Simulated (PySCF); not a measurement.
Species: InMe2(fmdMe), C5H13InN2.
Geometry (PBE0-D3(BJ)/def2-SVP, Å), atoms numbered from 1 in this order:
```
atom  x, y, z in Å
In1    0.9314   -0.0107    0.6798
C2     0.5031   -0.0442    2.7972
H3    -0.5813    0.0436    2.9538
H4     1.0056    0.7874    3.3131
H5     0.8500   -0.9861    3.2479
C6     2.7774    0.0240   -0.4427
H7     2.5544   -0.0526   -1.5164
H8     3.4333   -0.8111   -0.1553
H9     3.3205    0.9636   -0.2610
N10   -0.6736    1.1264   -0.4407
C11   -1.1740    2.4161   -0.8016
C12   -1.2254    0.0076   -0.8557
N13   -0.6709   -1.1218   -0.4735
C14   -1.1832   -2.4001   -0.8583
H15   -1.4557    3.0076    0.0877
H16   -2.0694    2.3449   -1.4464
H17   -0.4202    3.0071   -1.3520
H18   -2.1253    0.0160   -1.5047
H19   -0.4375   -2.9845   -1.4264
H20   -2.0828   -2.3086   -1.4945
H21   -1.4631   -3.0086    0.0201
```

The closed-shell ground state was solved at several levels (PySCF, density fitting, gas phase). Atoms past krypton carry effective core potentials; spin–orbit coupling is left out.

```
                          level  basis functions  HOMO (eV)  LUMO (eV)  gap (eV)  dipole (D)
                 PBE0/def2-SVPD              276      -5.89      -0.01      5.88        1.22
PBE0/pcSseg-1 (def2-TZVP on In)              234      -5.79       0.35      6.14        1.34
```

Question: Estimate the row for KT2/pcSseg-1 (def2-TZVP on In), a basis of 234 functions; the other rows only guide the guess.

Answer: HOMO -4.70 eV, LUMO -0.49 eV, gap 4.21 eV, dipole 1.17 D.

Question: Over all these levels, which gives the widest orbital gap and which the narrowest?

Answer: PBE0/pcSseg-1 (def2-TZVP on In) (global hybrid, 25 % exact exchange) has the widest, 6.14 eV, and KT2/pcSseg-1 (def2-TZVP on In) (GGA) the narrowest, 4.21 eV. The two share the basis. From the narrowest to the widest the HOMO moves by -1.09 eV and the LUMO by +0.84 eV.

Question: How far do the dipole and the HOMO energy spread over the levels?

Answer: The dipole runs from 1.17 to 1.34 D (mean 1.24 D) and the HOMO from -5.89 to -4.70 eV.

One conformer stands for the species.

Wall-clock times with 21 atoms in the input: PBE0/pcSseg-1 In:def2-TZVP NMR shielding, 2.7 min; KT2/pcSseg-1 In:def2-TZVP NMR shielding, 3.6 min; TDDFT PBE0/def2-SVPD, 3.7 min. They ran on one thread of AMD EPYC. Each time covers all that its run computed. The hosts were shared, so the times are rough.
